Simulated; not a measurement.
A set of 12 reactions (isomerisation), with CCSD(T)/CBS values in kJ/mol:

| reaction | ΔE |
| --- | --- |
| `[SiH3]C[CH]1[AlH][S]1` → `[AlH2][C@H]1C[Si@@H]1S` | 9.2 |
| `CC(F)C[SiH3]` → `C[SiH2]C(C)F` | -10.4 |
| `OC1=CCC1` → `C=C=CCO` | 41.0 |
| `CC(F)C[SiH3]` → `C[SiH2]CCF` | -24.3 |
| `CC1[SiH2]C[SiH2]1` → `C[SiH]1C[SiH2]C1` | -58.6 |
| `C=C1OC1[SiH3]` → `C#C[SiH2]CO` | -65.6 |
| `CCCCSCC` → `CCSC(C)(C)C` | -16.2 |
| `CCCCC(=O)CC` → `CCCCCCC=O` | 25.8 |
| `C=CC(C)F` → `C/C=C(/C)F` | -16.4 |
| `CC1[SiH2]C[SiH2]1` → `C=C([SiH3])[SiH2]C` | 45.3 |
| `CC(C)=C[SiH3]` → `C/C=C(\C)[SiH3]` | 8.3 |
| `[SiH3][SiH]1C[SiH2]O1` → `O=C[SiH2][SiH2][SiH3]` | 308.4 |

Computed with an electronic-structure code on PBE0-D4/def2-TZVP structures; ΔE is electronic, products minus reactants. CCSD(T)/CBS adds triple-zeta CCSD(T) − MP2 to the extrapolated MP2 energy (def2 sets, frozen cores). Double bonds are as drawn, so ΔE can hold a change between cis and trans. Functionals use def2-TZVPP. Each species was taken in one conformer, which may not be the lowest.

Question: Give the mean, mean absolute and largest difference (level minus CCSD(T)/CBS, kJ/mol) for: PBE-D4, PBE0-D4, ωB97X-V, PBE, r2SCAN, PBE0, HF/def2-TZVPP, MP2/def2-TZVPP, CCSD/def2-TZVPP, CCSD(T)/def2-TZVPP, MP2/def2-QZVPP, SCS-MP2/def2-QZVPP, HF/CBS(def2), MP2/CBS(def2). (Best estimate.)

Answer: the program gave:
```
             level  mean  mean absolute  largest
            PBE-D4   0.3           10.7     41.8
           PBE0-D4   3.4            9.2     34.9
           ωB97X-V   3.1            6.1     27.8
               PBE   0.1           10.8     41.8
            r2SCAN   1.2            6.8     31.5
              PBE0   3.2            9.3     35.0
     HF/def2-TZVPP  -2.7            7.7    -28.9
    MP2/def2-TZVPP   2.2            4.3     17.3
   CCSD/def2-TZVPP  -0.3            1.9     -5.4
CCSD(T)/def2-TZVPP  -0.4            2.0     -9.3
    MP2/def2-QZVPP   2.5            5.2     23.8
SCS-MP2/def2-QZVPP   0.8            2.3     10.0
      HF/CBS(def2)  -2.5            7.4    -29.3
     MP2/CBS(def2)   2.6            5.8     26.7
```

The largest T1 diagnostic in the set is 0.016, for `O=C[SiH2][SiH2][SiH3]` (customary mark 0.02).

CCSD(T)/CBS is a level of theory with its own doubt, and the functionals carry their triple-zeta basis error, so these figures describe this set and don't rank the functionals.

Wall-clock times of runs on species here (11 to 22 atoms): PBE-D4/def2-TZVPP single point (22 runs), 1.2 to 15 s each on 2 to 4 threads, plus one NVIDIA H100 GPU for 4 of the runs; wB97X-V/def2-TZVPP single point (22 runs), 2.9 to 14 s each on 2 to 4 threads, plus one NVIDIA H100 GPU for 4 of the runs; PBE0-D4/def2-TZVP relaxation (22 runs), 8 s to 2.3 min each on 2 to 4 threads, plus one NVIDIA H100 GPU for 4 of the runs; PBE0-D4/def2-TZVP vibrational analysis (16 runs), 73 s to 4.4 min each on 4 threads. They ran on various AMD EPYC, Arm Neoverse and Intel Xeon processors (where recorded). Some hosts and some GPUs were shared, and the program was a development build.
